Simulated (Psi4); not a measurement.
hydrogen fluoride, charge +1, doublet, geometry from GFN2-xTB (a state made from the parent by changing its charge; the spin is typed, not shown lowest), with bond 1-2 at 3.0 times its length.

Here is a job for Psi4.
```
memory 2 GB

molecule mol {
1 2
F     0.000000    0.000000   -2.193538
H     0.000000    0.000000    0.940088
}

set {
  basis 6-31g**
  reference uhf
  stability_analysis check
  scf_type pk
}

energy('scf')
print_variables()
```

Task: What does this run give for the nuclear repulsion energy, <S^2>, number of basis functions?

Result: 
```json
{
  "nuclear_repulsion_energy": "1.5198 Eh",
  "<S^2>": "0.753",
  "number_of_basis_functions": "20"
}
```

These values belong to the state on which the SCF converged, which isn't shown to be the lowest.
